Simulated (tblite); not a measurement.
Compound: C5H3F3N2.
Structure used (GFN2-xTB), in Å, numbered top down from 1:
```
atom  x, y, z in Å
F1     2.3452   -0.1422   -1.5436
C2     1.9796   -0.3520   -0.2711
F3     2.7506    0.4465    0.4835
F4     2.3156   -1.6098    0.0320
C5     0.5082   -0.0821   -0.0567
C6     0.0524    0.9984    0.6922
N7    -1.2440    1.2078    0.8512
C8    -2.0787    0.3596    0.2755
C9    -1.6178   -0.7189   -0.4753
N10   -0.3253   -0.9343   -0.6382
H11    0.7244    1.6988    1.1673
H12   -3.1325    0.5508    0.4211
H13   -2.2821   -1.4222   -0.9555
```

Structure optimised with GFN2-xTB, isolated species.

Take the most abundant isotopes and a rigid rotor. 

Question: What are A, B and C (cm⁻¹)?

Answer: Ia = 170.20, Ib = 515.83, Ic = 597.94 u·Å²; 505379 MHz·u·Å²/I gives 2969, 979.7 and 845.2 MHz, that is A = 0.09905, B = 0.03268, C = 0.02819 cm⁻¹.

Question: What kind of rotor is it?

Answer: An asymmetric top; Ray's κ = -0.873.

Question: What does the inertial defect say?

Answer: Not planar: Δ = Ic − Ia − Ib = -88.09 u·Å². For a rigid frame Δ = −2 Σ m c², so Σ m c² = 44.04 u·Å² lies off the ab plane: 0.00 from hydrogen and 44.04 from heavier atoms. The atom farthest from that plane is 1.16 Å away.

Its lowest GFN2-xTB frequency is 9 cm⁻¹, too small to tell a flat minimum from a shallow saddle. Constants of a rigid frame at the computed geometry: no zero-point averaging, no centrifugal distortion.

Wall times with 13 atoms in the input: GFN2-xTB geometry optimisation, 0.15 s; GFN2-xTB harmonic vibrations run, 0.42 s. They ran on one thread of Intel Xeon Platinum 8488C. This isn't a like-for-like benchmark. The hosts were shared, so the times are rough.
